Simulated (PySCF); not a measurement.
Curvature of the energy in the electron number along the 6p block

Calculated with PySCF 2.14, in def2-TZVP with the def2 core potential (60 electrons), ECP: one orbital is emptied in steps, and each cell gives the departure of E from the straight line at half an electron, in eV (from a cubic fit). The exact functional gives zero.

```csv
species,orbital,LDA,PBE,r2SCAN,PBE0,BHandHLYP,LC-wPBE,UHF
Tl,6p alpha,-0.73,-0.70,-0.64,-0.51,-0.35,0.02,0.05
Pb,6p alpha,-0.81,-0.78,-0.71,-0.56,-0.37,0.01,0.09
Bi,6p alpha,-0.88,-0.86,-0.79,-0.61,-0.40,0.00,0.11
Po,6p beta,-0.88,-0.84,-0.75,-0.59,-0.39,0.03,0.15
At,6p beta,-0.95,-0.91,-0.82,-0.64,-0.41,0.01,0.18
Rn,6p beta,-1.01,-0.98,-0.89,-0.69,-0.42,-0.02,0.20
```

Question: How does the mean departure depend on the functional?

Answer: LDA -0.88 eV; PBE -0.84 eV; r2SCAN -0.76 eV; PBE0 -0.60 eV; BHandHLYP -0.39 eV; LC-wPBE 0.01 eV; UHF 0.13 eV. Semilocal functionals are convex (delocalisation error), Hartree-Fock is concave or straight, and exact exchange removes curvature roughly in proportion to its share, so among the functionals the range-separated hybrids usually come closest to zero.

No spin-orbit coupling is included.

Timing: 35 of the runs behind this (PySCF) took 0.27 to 17 s of wall time each (median 4.9 s), on one thread of various Arm Neoverse and Intel Xeon processors. The hosts were shared with other jobs, which can slow a run.
